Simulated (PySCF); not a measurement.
Si(F)(Cl)2(OMe) (CH3Cl2FOSi), SMILES CO[Si](F)(Cl)Cl.

Geometry: B3LYP-D3(BJ)/def2-SVP. One conformer was computed; it need not be the lowest.

Two levels are set side by side: PBE/def2-TZVP (PySCF) and HF/def2-TZVP (PySCF). Same geometry, gas phase. Differences are taken from unrounded values.

| quantity | HF | PBE | PBE minus HF |
|---|---|---|---|
| orbital gap (eV) | 16.73 | 6.67 | -10.06 |
| highest occupied level (eV) | -12.92 | -7.58 | 5.34 |
| lowest empty level (eV) | 3.81 | -0.90 | -4.72 |
| dipole moment (D) | 2.18 | 1.94 | -0.24 |
| mean polarisability (bohr³) | 54.9 | 62.3 | 7.4 |

Without exact exchange PBE keeps part of each electron's self-repulsion, which lifts occupied levels and narrows the gap. Loosely held outer electrons make PBE densities more polarisable. Differences between two approximate levels are no errors against the true value.

Rough cost on one machine, each run with all the roots and properties that it gave: HF against PBE about 1/3.
